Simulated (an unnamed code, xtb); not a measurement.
PBE against PBE0 for [GaH2Cl2]−, multiplicity 1. Each level is taken at its own relaxed geometries (xtb for GFN2-xTB; the unnamed code for the rest; where no basis is named, def2-TZVPD; correlated levels with the program's default frozen cores; DFT functionals carry a dispersion term only where D3 is named).

The structure compared is the lowest at PBE0 among those that both levels reach and that pass the checks made (modes over 15 cm⁻¹, clear bonding, no singlet with degenerate open orbitals and, where defined, T1 under 0.022 for singlets or 0.03 for open shells and <S²> within 0.1 of the pure value). Its geometry at PBE0:

```xyz
5

Ga     0.1844     0.0000     0.1304
H      0.0403     0.0000     1.7116
H      1.6272     0.0000    -0.5325
Cl    -0.9259     1.8176    -0.6548
Cl    -0.9259    -1.8176    -0.6548
```
Charge -1, spin multiplicity 1.

```tsv
quantity	GFN2-xTB	PBE	PBE0	MP2	PBE − PBE0
C2v saddle (four-coordinate with largest angles of 173° and 173°, trans Cl/H, Cl/H; mode on H atoms) above the C2v minimum (kcal/mol)	32.4	41.3	44.1	-	-2.8
mean Cl–Ga bond (Å)	2.142	2.292	2.270	2.264	+0.022
mean Ga–H bond (Å)	1.575	1.596	1.588	1.578	+0.008
highest mode (cm⁻¹)	1587	1821	1883	1939	-62
harmonic zero-point energy (kcal/mol)	8.86	9.53	9.88	10.19	-0.35
```

A dash: that level gave no like point that passes the checks.

Energy differences are electronic, without zero-point terms. The ab initio and DFT runs are restricted. MP2 started from a stationary point reached with PBE0/def2-TZVPD. Only some starts were tried; other isomers or loose complexes may lie lower. Modes are matched by rank, not by symmetry. 

PBE0 is itself an approximate functional, so these are differences between two approximations. Differences are taken before rounding.
Bonds are judged by distance (1.2 times the sum of covalent radii, 1.32 for bridging hydrogen, 1.5 where pieces are held stiffly; atoms across a flat four-ring of two O, N, S or halogen bridges, and doubly bridged s-block atoms, are not joined).
